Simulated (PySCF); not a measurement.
Al2Br4H2O2, neutral, multiplicity 1.

```xyz
10

Al     0.0000     0.0000     1.4184
Al     0.0000     0.0000    -1.4184
O      1.1845     0.0000     0.0000
H      2.1479     0.0000     0.0000
Br     0.0000    -1.9479     2.5609
Br     0.0000     1.9479     2.5609
O     -1.1845     0.0000     0.0000
H     -2.1479     0.0000     0.0000
Br     0.0000    -1.9479    -2.5609
Br     0.0000     1.9479    -2.5609
```
Charge 0, spin multiplicity 1.

The structure is a stationary point at B3LYP-D3(BJ)/def2-SVP. The geometry has at least one imaginary mode, so it is a saddle point at that level. The isomer is the one that the SMILES or the coordinates give; other isomers of the formula were not compared. One conformer was computed; it need not be the lowest.

Calculation: KT2/pcSseg-1 run with PySCF. Non-relativistic, no solvent.

Computed absolute GIAO shielding of each atom: isotropic value and principal components (ppm):
| atom | σ(iso) | σ11 | σ22 | σ33 | span |
|---|---|---|---|---|---|
| Al1 | 456.8 | 402.2 | 428.8 | 539.3 | 137.1 |
| Al2 | 456.8 | 402.2 | 428.8 | 539.3 | 137.1 |
| O3 | 256.0 | 236.8 | 254.4 | 276.9 | 40.2 |
| H4 | 28.5 | 20.5 | 23.3 | 41.5 | 21.0 |
| Br5 | 2629.2 | 2454.6 | 2470.9 | 2962.1 | 507.5 |
| Br6 | 2629.2 | 2454.6 | 2470.9 | 2962.1 | 507.5 |
| O7 | 256.0 | 236.8 | 254.4 | 276.9 | 40.2 |
| H8 | 28.5 | 20.5 | 23.3 | 41.5 | 21.0 |
| Br9 | 2629.2 | 2454.6 | 2470.9 | 2962.1 | 507.5 |
| Br10 | 2629.2 | 2454.6 | 2470.9 | 2962.1 | 507.5 |
